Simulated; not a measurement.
Isolated molecules relaxed with PBE0-D4/def2-TZVP; ΔE leaves out vibrations. CCSD(T)/CBS adds triple-zeta CCSD(T) − MP2 to the extrapolated MP2 energy (def2 sets, frozen cores). Functionals use def2-TZVPP. B3LYP here is the variant with VWN-RPA as its local correlation; programs differ in this. One conformer a species, not always the lowest.

Reaction (formal exchange of groups at the Si–O bond): `O[SiH2][Si](O)(Cl)Cl` + `OC(O)F` → `O[SiH2][Si](F)(Cl)Cl` + `OC(O)O`

**Question.** Is it downhill or uphill in electronic energy at CCSD(T)/CBS, and by how much? (Estimate.)

**Answer.** The calculation gave: Downhill: ΔE = -29.8 kJ/mol.

**Question.** What do these levels give: B3LYP-D4, ωB97M-V, B2PLYP, HF/def2-QZVPP, MP2/def2-QZVPP, CCSD/CBS(def2)? (An estimate is asked.)

**Answer.** The program gave: B3LYP-D4 -25.1, ωB97M-V -25.6, B2PLYP -27.1, HF/def2-QZVPP -27.8, MP2/def2-QZVPP -29.9, CCSD/CBS(def2) -30.4 kJ/mol.

Largest T1 diagnostic among the species: 0.011.

Wall-clock times of runs on species here: PBE0-D4/def2-TZVP vibrational analysis (3 runs), 60 s to 3.4 min each. They ran on 2 to 4 threads of various AMD EPYC and Arm Neoverse processors. Shared hosts; development build.
